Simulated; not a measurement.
Task: A nucleus of charge 94.9 with 95 electrons, 95 electrons, occupied as [Rn] 5f7 7s2. Method: Dirac Kohn-Sham, PBEsol, spin-unpolarised, spherical densities, finite nucleus; open shells fill j = l - 1/2 first; Fermi nuclear charge, rms radius 5.9048 fm; computed with a radial shooting solver on a logarithmic mesh with Libxc functionals. Some entries of the table are withheld. Estimate them.

orbital,occ.,eigenvalue (Ry),r(max) (bohr),<r> (bohr)
1s1/2,2,-9166.197,0.007682,0.01304
2s1/2,2,-1732.289,0.04631,0.05390
2p1/2,2,-1674.453,0.03273,0.04342
2p3/2,4,-1346.063,0.04204,0.05405
3s1/2,2,-441.4718,0.1309,0.1405
3p1/2,2,-414.6171,0.1209,0.1317
3p3/2,4,-338.3434,0.1393,0.1507
3d3/2,4,-295.4197,0.1068,0.1297
3d5/2,6,-280.2085,0.1117,0.1353
4s1/2,2,-114.3044,0.2908,0.3045
4p1/2,2,-101.9907,0.2863,0.3021
4p3/2,4,-81.78674,0.3217,0.3394
4d3/2,4,-62.09199,0.3089,0.3348
4d5/2,6,-58.41265,0.3190,0.3458
4f5/2,6,-32.48110,(1),0.3320
4f7/2,8,-31.49662,(2),0.3374
5s1/2,2,-25.53384,0.5991,0.6284
5p1/2,2,-20.61913,0.6141,0.6509
5p3/2,4,-15.64960,0.6867,0.7309
5d3/2,4,-8.42078,0.7363,0.8116
5d5/2,6,-7.68185,0.7598,0.8398
6s1/2,2,-3.60996,1.272,1.396
6p1/2,2,-2.19121,1.387,1.566
6p3/2,4,-1.42466,1.597,1.837
7s1/2,2,-0.24527,3.487,4.150
5f5/2,6,-0.13278,(3),1.374
5f7/2,1,-0.05121,(4),1.458

Result: 
(1) 4f5/2 r(max) (bohr): 0.2692
(2) 4f7/2 r(max) (bohr): 0.2735
(3) 5f5/2 r(max) (bohr): 0.9551
(4) 5f7/2 r(max) (bohr): 0.9758

The run behind this took 0.32 s of wall time on one thread (processor not recorded).
